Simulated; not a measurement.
Results of a calculation; reference values are marked as such.
All-electron atom: Am V in [Rn] 5f5. Level of theory: Dirac Kohn-Sham, PBE, spin-unpolarised, spherical densities, finite nucleus; open shells fill j = l - 1/2 first; Fermi nuclear charge, rms radius 5.9048 fm (a radial shooting solver on a logarithmic mesh with Libxc functionals).

Normalised radial functions P(r) = r R(r) (large component), r in bohr:

r	5p3/2	6p3/2
0.0005268	0.0011	0.0004
0.0007083	0.0018	0.0008
0.0009447	0.0031	0.0013
0.00127	0.0053	0.0022
0.001694	0.0090	0.0037
0.002278	0.0152	0.0063
0.003062	0.0255	0.0106
0.004084	0.0416	0.0174
0.005491	0.0676	0.0282
0.007324	0.1059	0.0442
0.009847	0.1623	0.0677
0.01324	0.2371	0.0989
0.01766	0.3212	0.1340
0.02374	0.3970	0.1654
0.03166	0.4170	0.1735
0.04257	0.3192	0.1322
0.05723	0.0565	0.0220
0.07633	-0.3063	-0.1293
0.1026	-0.5684	-0.2363
0.1369	-0.4194	-0.1686
0.184	0.2048	0.0961
0.2474	0.7853	0.3261
0.33	0.5879	0.2054
0.4437	-0.4214	-0.2400
0.5918	-1.2953	-0.4961
0.7956	-1.3061	-0.1638
1.07	-0.7091	0.5115
1.427	-0.2264	0.9066
1.918	-0.0374	0.7928
2.558	-0.0031	0.4226
3.44	-0.0001	0.1304
4.625	0.0000	0.0204

5p3/2: eigenvalue -259.81 eV, 3 radial nodes at r = 0.0600, 0.169, 0.398 bohr, <r> = 0.728 bohr, 90 % of the charge inside 1.03 bohr. 6p3/2: eigenvalue -58.832 eV, 4 radial nodes at r = 0.0598, 0.168, 0.382, 0.858 bohr, <r> = 1.69 bohr, 90 % of the charge inside 2.41 bohr.

Time and hardware: the run behind this needed 0.14 s of wall time on one thread (processor not recorded).
